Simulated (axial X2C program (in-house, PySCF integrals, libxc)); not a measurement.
What spin–orbit coupling does to TsN²⁺

All values were computed with an in-house relativistic program for diatomic molecules. Spin-free means the one-electron spin-free X2C Hamiltonian; two-component (2c) means X2C with spin–orbit coupling and atomic mean-field two-electron Coulomb and Gaunt terms, so the difference of the two also holds small scalar two-electron terms. Basis: Ts dyall-v2z [12s14p10d6f], N dyall-v2z [6s5p1d] (cores contracted in-house); Gaussian nuclei, density fitting, unrestricted open shells. Masses: Ts 294 u (mass number), N 14.003 u.

Spin-free state: M_S = 2, Λ = 0 (beyond evenly filled blocks: 2 × π+α, 2 × π-α); fragments Ts+ + N+.

```csv
level,Re (Å),ωe (cm⁻¹),μ (D)
BP86,2.505,346.9,1.61
PW91,2.498,351.5,1.54
```

Dipoles are positive if N is the positive end and refer to the centre of mass.

Two-component determinant lowest at the distance of the search:

Ω = 1 (⟨Sz⟩ = 1.09, ⟨Lz⟩ = -0.09 at BP86); fragments Ts+ + N+.

```csv
level,Re (Å),ωe (cm⁻¹),De (eV),μ (D)
BP86,2.456,369.1,0.790,-0.09
PW91,2.457,366.2,0.942,-0.10
```

Problem. From the two tables, how do the constants change at the BP86 level (2c against spin-free)?

Solution. At the BP86 level Re goes down by 0.049 Å and ωe increases by 22.2 cm⁻¹. The two determinants differ in configuration, so these shifts compare two states and are not the spin–orbit effect on one state.

The state is a single determinant with fixed occupations, the lowest that a limited PBE0 search found. De is counted from the lowest determinant-based energies of the atoms at the same level, without counterpoise correction. Density functionals use the spin component along the axis (collinear). A 2c atom that is not at its ground J level misses part of its spin–orbit lowering, and De is too large by that part (0.04 eV or less for light atoms). This holds for BP86, PW91. Other states lie close and PBE0, whose exact exchange favours high spin, may order them wrongly; the determinant shown need not be the ground state. The nearest other spin-free determinant of the search, M_S = 1, Λ = 0, lies 0.59 eV up at the distance of the search. The functionals have no current-density term, which raises determinants with orbital currents, atoms included. With several unpaired electrons one determinant need not be a pure state. Open-shell Ω = 0 determinants with evenly filled partner blocks cannot be reached by this program, so the Ω shown need not be the lowest component. At some level and bond length an empty orbital lies below a filled one. The determinant is spin-polarised beyond a pure state at some levels (its spin-free form has ⟨S²⟩ too high), which makes Re and μ there less reliable.

Cost: 4 timed runs behind this (inputs of 2 atoms) took 3.1 to 3.2 s of wall time each, on one thread of Arm Neoverse V1. The hosts were shared with other jobs.
